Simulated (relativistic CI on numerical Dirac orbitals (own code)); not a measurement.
Radial parameters of Cf XCIV

These numbers are calculated, not measured: Dirac-Coulomb-Breit CI, separate exchange-only KLI orbitals for each configuration, QED by a radiative potential, unscaled Slater integrals (own radial code, finite nucleus).

Slater integrals F^k, G^k are unscaled and averaged over j, outside the closed core 1s2; ζ comes from projecting the Hamiltonian with its Breit term on Σ l·s of the shell.

- 2s2.2p: ζ(2p) = 3.0199e+07 cm⁻¹; <r>(2p) = 0.04634, <r^2>(2p) = 0.002664 (bohr units).
- 2s.2p2: F^2(2p,2p) = 1.9654e+06, G^1(2s,2p) = 2.2003e+06, ζ(2p) = 3.0178e+07 cm⁻¹; <r>(2s) = 0.04958, <r^2>(2s) = 0.002977, <r>(2p) = 0.04635, <r^2>(2p) = 0.002665 (bohr units).
- 2p3: F^2(2p,2p) = 1.964e+06, ζ(2p) = 3.0158e+07 cm⁻¹; <r>(2p) = 0.04638, <r^2>(2p) = 0.002669 (bohr units).

Averages of the first 10 configurations, taken without configuration mixing, which lowers the lowest level and can move excited configurations by several eV; other configurations of the list can lie among them:

```
Configuration  Parity  States  Average energy above the lowest level (eV)
       2s2.2p     odd       6                                      3746.4
       2s.2p2    even      30                                      7893.7
          2p3     odd      20                                     12134.0
       2s2.3s    even       2                                     21275.8
       2s2.3p     odd       6                                     22522.9
       2p2.3s    even      30                                     29581.3
       2s2.3d    even      10                                     23382.9
       2p2.3p     odd      90                                     30806.4
       2p2.3d    even     150                                     31668.5
     2s.2p.3s     odd      24                                     25381.9
```

Timing: the run behind this took 0.69 s of wall time on one thread (processor not recorded).
